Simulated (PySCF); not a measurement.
Molecule: `[BH3-][NH+](C)C`, C₂H₁₀BN.

Cartesian coordinates in Å; atom numbers follow the order of the lines, from 1:
```xyz
14

B     0.0079    1.3268   -0.7002
N     0.0386   -0.0033    0.2422
C     1.2251   -0.8268   -0.0146
C    -1.2022   -0.7784    0.1341
H     1.0571    1.9187   -0.4723
H    -0.0698    0.9133   -1.8529
H    -0.9820    1.9597   -0.3499
H     0.1043    0.3562    1.1960
H     2.1217   -0.2112    0.1235
H     1.1941   -1.1589   -1.0607
H     1.2573   -1.7030    0.6521
H    -1.1867   -1.6550    0.8008
H    -2.0500   -0.1285    0.3809
H    -1.3132   -1.1077   -0.9074
```

Spin–spin couplings on one PBE0-D3(BJ)/def2-SVP geometry, PySCF, gas phase, non-relativistic, equivalent pairs averaged (spin–dipole term only in couplings to heteroatoms); isotopes $^{13}$C, $^{1}$H, $^{11}$B, $^{15}$N; basis pcJ-1.

Q: How do the couplings (Hz) change with the functional? Times are CPU seconds on shared hosts with different chips, so compare them loosely.

A: 
| functional | functions | $^{1}J$(C3,H9) | $^{1}J$(B1,H5) | $^{1}J$(N2,H8) | $^{1}J$(N2,C3) | $^{1}J$(B1,N2) | $^{2}J$(H9,H10) | $^{2}J$(H5,H6) | core-s |
| --- | --- | --- | --- | --- | --- | --- | --- | --- | --- |
| HF | 208 | 175.7 | 121.1 | -93.3 | -20.8 | -9.9 | -27.0 | -18.7 | 29 |
| LDA | 208 | 110.1 | 82.0 | -57.9 | -1.2 | -0.5 | -7.8 | -6.4 | 13 |
| PBE | 208 | 132.7 | 101.7 | -65.9 | -3.9 | -3.0 | -11.2 | -9.7 | 18 |
| KT2 | 208 | 140.1 | 104.7 | -70.1 | -0.9 | 0.6 | -15.6 | -12.5 | 19 |
| B3LYP | 208 | 145.5 | 110.3 | -72.2 | -6.6 | -3.9 | -12.7 | -9.1 | 13 |
| PBE0 | 208 | 137.2 | 103.0 | -69.6 | -6.6 | -3.9 | -13.3 | -10.8 | 21 |
| B97-2 | 208 | 131.3 | 107.1 | -66.5 | -6.6 | -6.6 | -11.5 | -8.4 | 20 |
| BHandHLYP | 208 | 156.4 | 115.9 | -79.2 | -10.9 | -5.6 | -15.7 | -10.4 | 22 |
| CAM-B3LYP | 208 | 142.9 | 106.9 | -71.9 | -7.3 | -3.6 | -13.0 | -9.0 | 28 |

Hardware used for the timed runs behind this: one thread of Arm Neoverse N1 or Arm Neoverse V2 (where recorded). Some machines were shared with other jobs.
